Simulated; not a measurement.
Successive ionisation energies (eV) of one element, from differences of total energies of ions in their ground configurations, starting at charge 44: 2217.3, 2295.3, 2374.2, 2473.5, 2555.3, 2638.1, 2721.7, 2806.2, 2891.6, 2977.8, 3437.2, 3517.2, 3597.6, 3678.3, 3759.1, 3860.9, 3944.2, 4027.8, 4111.7, 4195.8, 4709.3, 4791.9. Calculated with a radial shooting solver on a logarithmic mesh with Libxc functionals: scalar-relativistic Kohn-Sham, exchange-only LDA, spin-polarised, spherical densities, point nucleus; open shells are filled with parallel spins first (spin-orbit coupling, left out, can overturn this in heavy ions). Which element is it?

Answer. Fermium (Z = 100). The first species listed is Fm44+ in [Kr] 4d10 4f10, the last Fm65+ in [Ar] 3d10 4s2 4p5.

Cost: 23 timed runs behind this took 0.18 to 0.25 s of wall time each (median 0.23 s), on one thread (processor not recorded).
